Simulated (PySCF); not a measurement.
Atoms are numbered as in `[NH2:1][C:2](=[O:3])[C@@H:4]1[CH2:5][O:6][CH2:7][CH2:8][C:9]1=[O:10]`. Hydrogens are named by the atom that carries them. Ha(C5), Ha(C7), Ha(C8) are cis to C2 on the ring; Ha(N1) is cis to the C=O or C=S heteroatom; Hb(C5), Hb(C7), Hb(C8) are trans to C2 on the ring; Hb(N1) is trans to the C=O or C=S heteroatom.

Geometry: PBE0-D3(BJ)/def2-SVP; GIAO shifts from PySCF 2.14, gas phase, non-relativistic, averaged over equivalent atoms.

At KT2/pcSseg-1 (215 basis functions, 99 s wall time on 1 thread of an Arm Neoverse N1, shared host):
```
 atoms  δ (ppm)
    N1    121.3
    C9    197.6
    C2    156.7
    C5     71.8
    C7     70.2
    C4     52.6
    C8     44.3
   O10    576.2
    O3    387.1
    O6     58.1
Hb(N1)     7.64
Hb(C5)     4.88
Ha(N1)     4.48
Hb(C7)     4.28
Ha(C7)     3.51
Ha(C5)     3.43
 H(C4)     2.89
Hb(C8)     2.38
Ha(C8)     2.11
```

Shifts are taken against calculated references (same method and geometry level): $^{15}$N (264.30 ppm) vs NH3; $^{13}$C (183.22 ppm) and $^{1}$H (31.18 ppm) against TMS; $^{17}$O (330.66 ppm) vs H2O.

Q: Predict the values at PBE0/pcSseg-1 on the same geometry.

A: 
```json
{"atoms": "N1", "δ at PBE0/pcSseg-1": "123.2", "change": "+1.9"}
{"atoms": "C9", "δ at PBE0/pcSseg-1": "213.3", "change": "+15.7"}
{"atoms": "C2", "δ at PBE0/pcSseg-1": "168.8", "change": "+12.1"}
{"atoms": "C5", "δ at PBE0/pcSseg-1": "69.9", "change": "-1.9"}
{"atoms": "C7", "δ at PBE0/pcSseg-1": "67.9", "change": "-2.3"}
{"atoms": "C4", "δ at PBE0/pcSseg-1": "52.3", "change": "-0.3"}
{"atoms": "C8", "δ at PBE0/pcSseg-1": "44.2", "change": "-0.1"}
{"atoms": "O10", "δ at PBE0/pcSseg-1": "629.2", "change": "+53.0"}
{"atoms": "O3", "δ at PBE0/pcSseg-1": "415.4", "change": "+28.3"}
{"atoms": "O6", "δ at PBE0/pcSseg-1": "42.9", "change": "-15.2"}
{"atoms": "Hb(N1)", "δ at PBE0/pcSseg-1": "7.91", "change": "+0.27"}
{"atoms": "Hb(C5)", "δ at PBE0/pcSseg-1": "4.78", "change": "-0.10"}
{"atoms": "Ha(N1)", "δ at PBE0/pcSseg-1": "4.57", "change": "+0.09"}
{"atoms": "Hb(C7)", "δ at PBE0/pcSseg-1": "4.14", "change": "-0.14"}
{"atoms": "Ha(C7)", "δ at PBE0/pcSseg-1": "3.36", "change": "-0.15"}
{"atoms": "Ha(C5)", "δ at PBE0/pcSseg-1": "3.30", "change": "-0.13"}
{"atoms": "H(C4)", "δ at PBE0/pcSseg-1": "2.73", "change": "-0.16"}
{"atoms": "Hb(C8)", "δ at PBE0/pcSseg-1": "2.36", "change": "-0.02"}
{"atoms": "Ha(C8)", "δ at PBE0/pcSseg-1": "2.13", "change": "+0.02"}
```

δ = σ(ref) − σ, references computed at the same level: NH3 for $^{15}$N (265.67 ppm); $^{13}$C (184.41 ppm) and $^{1}$H (31.27 ppm) against TMS; H2O for $^{17}$O (334.56 ppm).

The largest change is at O10 (ketone oxygen). Cost: 215 basis functions, 66 s wall time on 1 thread of an Arm Neoverse N1, shared host. The order of the carbon signals is the same at both levels.

Hydrogen bonding in solution deshields acid and N–H amide carbonyl carbons by as much as 10 ppm beyond these values. Unscaled 17O shifts of doubly bonded oxygen tend to come out too high, by tens of ppm or more. Experimental scales use liquid or dissolved standards, which lie at an offset from isolated NH3 (liquid NH3: subtract about 20 ppm) and H2O (liquid H2O: subtract about 36 ppm).
